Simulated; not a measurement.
The curium ion Cm0.6+, 95.4 electrons, occupied as [Hg] 5f7 6p5.4 6d1 7s2 (fractional occupations, a model configuration).

Method: scalar-relativistic Kohn-Sham, PBEsol, spin-unpolarised, spherical densities, finite nucleus; Fermi nuclear charge, rms radius 5.8153 fm; computed with a radial shooting solver on a logarithmic mesh with Libxc functionals.

Energy parts (eV):
total: -848756.37
kinetic: 1015496.40
electron-nucleus: -2163756.94
Hartree: 313167.25
exchange-correlation: -13663.08

Orbitals (lengths in bohr, moments of r in powers of bohr; r(90%) holds 90 % of the orbital's charge):
orbital  occ.  eigenvalue (eV)       <r^4>  r(90%)
1s          2        -128668.2   1.559e-07  0.0238
2s          2        -24468.70  0.00002089  0.0841
2p          6        -20029.41  0.00001986  0.0830
3s          2        -6270.264   0.0007347   0.204
3p          6        -5049.929   0.0009049   0.215
3d         10        -4056.228   0.0007026   0.203
4s          2        -1644.189     0.01452   0.427
4p          6        -1246.038     0.02058   0.467
4d         10        -868.2473     0.02551   0.495
4f         14        -476.5415     0.02739   0.505
5s          2        -379.5293      0.2468   0.864
5p          6        -253.5425      0.4114   0.983
5d         10        -127.1271      0.8106    1.17
6s          2         -61.8796       5.765    1.90
6p        5.4         -31.6185       14.60    2.40
5f          7         -12.7641       6.911    1.93
7s          2          -8.3559       288.8    5.08
6d          1          -6.4823       146.5    4.29

The highest occupied level is 6d at -6.482 eV. The density falls to 0.001 e/bohr^3 at r = 4.96 bohr. Summed over all electrons, <r^2> = 85.96 bohr^2, which gives a Langevin (diamagnetic) susceptibility term of -68.1 x 10^-6 cm^3/mol. The electron density at the nucleus is 9.637e+06 e/bohr^3 (large components only).

The run behind this took 0.19 s on one thread (processor not recorded).
